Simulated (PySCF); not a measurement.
**Correlation energy of Np⁷⁶⁺ (neptunium, charge +76)**

[Ne] 3s2 3p5, 2P determinant. Computed with PySCF 2.14 in an even-tempered Gaussian basis (16 s from 26 bohr⁻², ratio 2.5; 13 p from 34 bohr⁻², ratio 2.5; 4 d from 130 bohr⁻², ratio 2.7; 4 f from 200 bohr⁻², ratio 2.7), with the spin-free X2C one-electron Hamiltonian (Gaussian nucleus). Frozen: 1s2; 15 electrons correlated; the 18 highest virtual orbitals of each spin left out.

MP2 pair energies summed by pair of shells (mhartree):

```csv
pair,energy,share (%)
2p-2p,-205.84,28.9
3p-3p,-158.58,22.3
2p-3p,-122.10,17.2
3s-3p,-69.55,9.8
2s-2p,-64.78,9.1
2p-3s,-35.01,4.9
2s-3p,-21.66,3.0
2s-2s,-13.22,1.9
3s-3s,-11.99,1.7
2s-3s,-8.66,1.2
```

Total MP2 correlation energy: -711.40 mhartree.

At this charge the one-electron X2C treatment keeps the bare 1/r₁₂, with no two-electron picture change or Breit term. The effect here is smaller than on the frozen 1s shell; and a scalar Hamiltonian misses the large spin-orbit splitting of the p shells.
